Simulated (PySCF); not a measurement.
## Lr(65+): ionisation energy

Lr(65+) [Kr] 4d2 [4d3/2^2, M_J = 2] → Lr(66+) [Kr] 4d1 [4d3/2^1, M_J = 3/2], as a difference of total energies. All numbers are calculated (PySCF 2.14, the two-component X2C-1e Hamiltonian, in an even-tempered Gaussian basis (15 s from 12 bohr⁻², ratio 2.8; 14 p from 16 bohr⁻², ratio 2.8; 9 d from 16 bohr⁻², ratio 2.8; 3 f from 58 bohr⁻², ratio 3)). Correlated levels: [Ar] 3d10 frozen; the 88 highest virtual spinors dropped. "Screened" scales the spin-orbit matrix elements by Boettger's factors to mimic the two-electron term; Breit and QED terms are absent.

```json
{"method": "GHF (spin-free)", "ionisation energy (eV)": "4480.5"}
{"method": "GMP2 (spin-free)", "ionisation energy (eV)": "4480.1"}
{"method": "GHF (screened spin-orbit)", "ionisation energy (eV)": "4540.5"}
{"method": "GMP2 (screened spin-orbit)", "ionisation energy (eV)": "4540.4"}
```

Breit and QED terms and the two-electron picture change are absent.

The spin-free rows relax to the high-spin LS determinant and lack the spin-orbit shift.

The labels give the starting determinants; with spin-orbit coupling the two ends relaxed to ⟨J²⟩ = 6.00, ⟨L²⟩ = 10.32, ⟨S²⟩ = 1.83 and ⟨J²⟩ = 3.75, ⟨L²⟩ = 6.38, ⟨S²⟩ = 1.13.

For comparison: 4540 ± 30 eV (theoretical estimate listed by NIST; NIST Atomic Spectra Database, ionization energies).
